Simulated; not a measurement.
Two members of one family (Same ligands, another metal), computed with an electronic-structure code in the gas phase; def2 core potentials for Nb, Ta, no spin–orbit coupling. The two geometries come from different levels. Binding counts from free atoms in the multiplicity of their measured ground term, without zero-point energy. The structures are stationary points that may keep the symmetry of their start.

First: NbCl2Me3 (singlet, charge 0, r2SCAN-D4/def2-SVP geometry).

```xyz
15

Nb    0.006    0.007    0.006
Cl    1.284    1.341    1.434
Cl   -1.274   -1.329   -1.420
C     0.657    1.163   -1.677
H     1.535    0.628   -2.088
H     0.966    2.178   -1.383
H    -0.118    1.219   -2.458
C    -1.777    0.559    1.062
H    -2.500   -0.271    1.094
H    -2.223    1.393    0.488
H    -1.559    0.906    2.083
C     1.120   -1.720    0.617
H     0.582   -2.135    1.490
H     2.143   -1.454    0.926
H     1.155   -2.485   -0.174
```

```tsv
level	HOMO (eV)	LUMO (eV)	gap (eV)	binding per atom (eV)
PBE-D4/def2-SVP	-6.91	-3.65	3.25	3.93
PBE-D4/def2-TZVP	-6.98	-3.78	3.20	3.90
r2SCAN-D4/def2-TZVP	-7.30	-3.67	3.63	3.84
PBE0-D4/def2-SVP	-8.31	-2.86	5.45	3.84
PBE0-D4/def2-TZVPD	-8.32	-2.94	5.38	3.81
```

Metal–donor distances: 2 × Cl 2.33 to 2.34 Å, 3 × C 2.14 Å.

Second: TaCl2Me3 (singlet, charge 0, PBE0-D4/def2-SVP geometry).

| atom | x (Å) | y (Å) | z (Å) |
| --- | --- | --- | --- |
| Ta1 | -0.0083 | 0.0029 | -0.0068 |
| Cl2 | -1.7517 | 0.7831 | -1.3536 |
| Cl3 | 1.7350 | -0.7748 | 1.3433 |
| C4 | 0.1037 | -1.7948 | -1.1706 |
| H5 | 0.8706 | -1.6142 | -1.9479 |
| H6 | -0.8465 | -2.0317 | -1.6739 |
| H7 | 0.4253 | -2.6601 | -0.5699 |
| C8 | -1.2814 | 0.0887 | 1.7178 |
| H9 | -0.7254 | 0.3493 | 2.6313 |
| H10 | -1.6972 | -0.9297 | 1.8490 |
| H11 | -2.1211 | 0.7880 | 1.5887 |
| C12 | 1.1758 | 1.7067 | -0.5499 |
| H13 | 0.9402 | 2.4969 | 0.1899 |
| H14 | 0.9252 | 2.0893 | -1.5511 |
| H15 | 2.2557 | 1.5003 | -0.4961 |

Estimate how these quantities change from the first to the second (second minus first).


```json
{"level": "PBE-D4/def2-SVP", "Δ HOMO (eV)": "0.05", "Δ LUMO (eV)": "0.47", "Δ gap (eV)": "0.42", "Δ binding per atom (eV)": "0.06"}
{"level": "PBE-D4/def2-TZVP", "Δ HOMO (eV)": "0.05", "Δ LUMO (eV)": "0.49", "Δ gap (eV)": "0.44", "Δ binding per atom (eV)": "0.08"}
{"level": "r2SCAN-D4/def2-TZVP", "Δ HOMO (eV)": "0.04", "Δ LUMO (eV)": "0.53", "Δ gap (eV)": "0.49", "Δ binding per atom (eV)": "0.10"}
{"level": "PBE0-D4/def2-SVP", "Δ HOMO (eV)": "0.06", "Δ LUMO (eV)": "0.47", "Δ gap (eV)": "0.41", "Δ binding per atom (eV)": "0.08"}
{"level": "PBE0-D4/def2-TZVPD", "Δ HOMO (eV)": "0.05", "Δ LUMO (eV)": "0.47", "Δ gap (eV)": "0.43", "Δ binding per atom (eV)": "0.10"}
```

Metal–donor distances: 2 × Cl 2.34 Å, 3 × C 2.14 Å.

Time and hardware: 20 timed runs behind this (inputs of 15 atoms) took 2.5 s to 4.5 min of wall time each (median 9.8 s), on 2 to 4 threads of AMD EPYC 7R13 or Arm Neoverse V1, plus one NVIDIA H100 GPU for 2 of the runs. Of these: PBE-D4/def2-SVP single point (2 runs), 2.5 to 3.2 s each on 2 to 4 threads; PBE0-D4/def2-SVP single point (2 runs), 3.1 to 4.2 s each on 2 to 4 threads; PBE-D4/def2-TZVP single point (4 runs), 4.7 to 26 s each on 2 to 4 threads; PBE0-D4/def2-SVP relaxation, 14 s on 4 threads; r2SCAN-D4/def2-SVP relaxation, 19 s on 2 threads; r2SCAN-D4/def2-TZVP single point (4 runs), 8.5 to 54 s each on 2 to 4 threads. Launch command of the longest: `dft run in.yaml --threads 4 --pin off --events-out ev --progress --plain --max-ram 4787MiB`. This isn't a like-for-like benchmark. The hosts and some GPUs were shared with other jobs. The program was a development build.
